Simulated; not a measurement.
Reactions of C$_{5}$H$_{8}$ (`CC#CCC`).

Computed with an electronic-structure code on PBE0-D4/def2-TZVP structures; ΔE is electronic, products minus reactants. CBS: MP2 limit from def2 TZ/QZ plus the TZ coupled-cluster correction, frozen cores. This one scheme is used for every species. Elements past krypton have def2 core potentials. For Br, In, Se, Sn outer-core shells are correlated without core-valence functions, which leaves a few kJ/mol of doubt a bond. Scalar relativity is left out up to krypton. One conformer a species, not always the lowest.

```csv
reaction,CCSD(T)/CBS(def2) (kJ/mol)
`CC#CCC` + `[CH3][In]([NH2])[OH]` → `C[O][In]([CH3])[NH2]` + `CC#CC`,61
`CC#CCC` + `[OH][SnH3]` → `CC[O][SnH3]` + `C#CC`,59
`CC#CCC` + `BNB` → `BN(B)CC` + `C#CC`,41
`CC#CCC` + CH₃OH → `CC#COC` + `CC`,71
`CC#CCC` + `NC=[Se]` → `CNC=[Se]` + `C#CCC`,31
`CC#CCC` + `O=[CH][SnH3]` → `[CH3][SnH2][CH]=O` + `C#CCC`,?
`CC#CCC` + `CO[SiH](O)Br` → `CO[SiH](Br)OC` + `CC#CC`,?
`CC#CCC` + `CCC` → `CC#CCCCC` + CH₄,-11
`CC#CCC` + `FC(F)F` → `CC#CC(F)(F)F` + `CC`,?
```

**Question.** Fill in the missing values. (Estimate.)

**Answer.** The calculation gave: `CC#CCC` + `O=[CH][SnH3]` → `[CH3][SnH2][CH]=O` + `C#CCC`: -16.9 kJ/mol; `CC#CCC` + `CO[SiH](O)Br` → `CO[SiH](Br)OC` + `CC#CC`: +58.3 kJ/mol; `CC#CCC` + `FC(F)F` → `CC#CC(F)(F)F` + `CC`: +17.3 kJ/mol.

Largest T1 diagnostic: 0.017, for `NC=[Se]`.

Wall times of runs on species here: PBE0-D4/def2-TZVP vibrational analysis (18 runs), 1.7 s to 2.9 min each. They ran on 2 to 4 threads of various AMD EPYC, Arm Neoverse and Intel Xeon processors (where recorded), plus one NVIDIA H100 GPU for one of the runs. Some shared hosts and GPUs; development build.
